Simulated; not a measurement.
The same path of CH4 + H5NOSi (13 atoms, charge 0, multiplicity 1) was run 3 times with different band settings. Lost on the way: Si1–N2, H6–C7. Made: Si1–C7, N2–H6.

Method: RKS BLYP/def2-SVP.

Relaxed end points:

```xyz
13
Properties=species:S:1:pos:R:3
Si -0.128 2.101 0.259
N -0.622 0.460 0.589
H 1.348 2.188 0.455
H -0.557 2.348 -1.159
O -0.716 3.314 1.279
H 0.478 -1.811 -0.526
C 0.842 -2.798 -0.869
H -1.512 0.093 0.240
H -0.363 0.000 1.467
H -1.671 3.498 1.220
H 1.661 -3.143 -0.208
H 1.222 -2.713 -1.905
H 0.016 -3.536 -0.843
```

```xyz
13
Properties=species:S:1:pos:R:3
Si 1.043 0.585 -0.795
N -2.539 0.363 1.760
H 2.321 1.362 -0.873
H 0.089 1.090 -1.850
O 0.435 0.873 0.752
H -1.977 -0.491 1.859
C 1.393 -1.248 -1.129
H -2.633 0.586 0.761
H -2.040 1.135 2.220
H -0.505 0.642 0.910
H 2.098 -1.664 -0.380
H 1.848 -1.374 -2.134
H 0.466 -1.859 -1.102
```

Common settings: movable images 5; climbing image yes; spring 5.0 eV/Å²; optimiser quadratic models (default); force threshold 0.05 eV/Å; iteration limit 60; end points relaxed.

| run | start path |
| --- | --- |
| 1 | through a guess of the saddle point |
| 2 | straight line |
| 3 | straight line |

(1) What does each run give, and how far can it be trusted?

Answers

(1) Run 1: converged after 39 iterations, highest image 2.692 eV above the first end. Neighbouring images differ by up to 2.6 eV, so the band resolves the path poorly. A vibrational analysis at the climbing image gives one clearly imaginary mode, 1059i cm⁻¹: a first-order saddle point.
Run 2: converged after 28 iterations, highest image 2.687 eV above the first end. Neighbouring images differ by up to 2.6 eV, so the band resolves the path poorly. The order of the stationary point at the top wasn't checked.
Run 3: converged after 28 iterations, highest image 2.687 eV above the first end. Neighbouring images differ by up to 2.6 eV, so the band resolves the path poorly. The order of the stationary point at the top wasn't checked.
The orbitals stay closed-shell, which can raise the energy where a bond breaks towards radicals; this wasn't checked here.

Wall times: BLYP/def2-SVP relaxation (2 runs, 13 atoms), 27 to 38 s each; BLYP/def2-SVP vibrational analysis, 60 s; BLYP/def2-SVP path search (3 runs, 13 atoms), 2.8 to 3.9 min each. They ran on 2 threads of Intel Xeon Platinum 8488C (Sapphire Rapids). Launch command: `dft run input.yaml --threads 2 --pin off --max-ram 3072MiB --backend cpu --events-out ev --progress --plain --runs-dir out`. Each time covers all that its run computed. The hosts were shared with other jobs. The program was a development build.
